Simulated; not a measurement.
Polarisabilities and homonuclear dispersion coefficients (atomic units). Method: scalar-relativistic Kohn-Sham, LDA (Slater exchange, Perdew-Wang correlation), spin-polarised, spherical densities, finite nucleus; open shells are filled with parallel spins first; Fermi nuclear charge, rms radius of each element as measured or else 0.836 A^(1/3) + 0.57 fm; computed with a radial shooting solver on a logarithmic mesh with Libxc functionals. Response by self-consistent Sternheimer equations with the Hartree and adiabatic LDA kernel, the relativistic mass of each level held fixed and spin-orbit coupling left out. "Uncoupled" leaves out the induced potential. Quadrupole and octupole values are given only where no p, d or f shell is open.

species  configuration  alpha1 (bohr^3)  alpha1, uncoupled  alpha2 (bohr^5)  alpha3 (bohr^7)       C6       C8  recommended alpha1
Li            [He] 2s1            143.6              165.5             1715            46490     1142    89170  164.113 +/- 0.0005
Be+           [He] 2s1            21.20              25.02            59.55            506.7    55.63     1154                   -
B2+           [He] 2s1            6.802              8.043            7.642            32.11    8.835    79.46                   -
C3+           [He] 2s1            2.999              3.540            1.697            4.262    2.307    11.10                   -
N4+           [He] 2s1            1.577              1.857           0.5144           0.8599   0.7984    2.317                   -
O5+           [He] 2s1           0.9282              1.090           0.1908           0.2276   0.3316   0.6288                   -
F6+           [He] 2s1           0.5909             0.6925          0.08159          0.07299   0.1566   0.2054                   -
Ne7+          [He] 2s1           0.3985             0.4660          0.03880          0.02699  0.08131  0.07710                   -

Recommended values: Schwerdtfeger and Nagle, table of static dipole polarisabilities (2023 update), measured or computed.

Cost: 8 timed runs behind this took 0.24 to 0.26 s of wall time each (median 0.25 s), on one thread (processor not recorded).
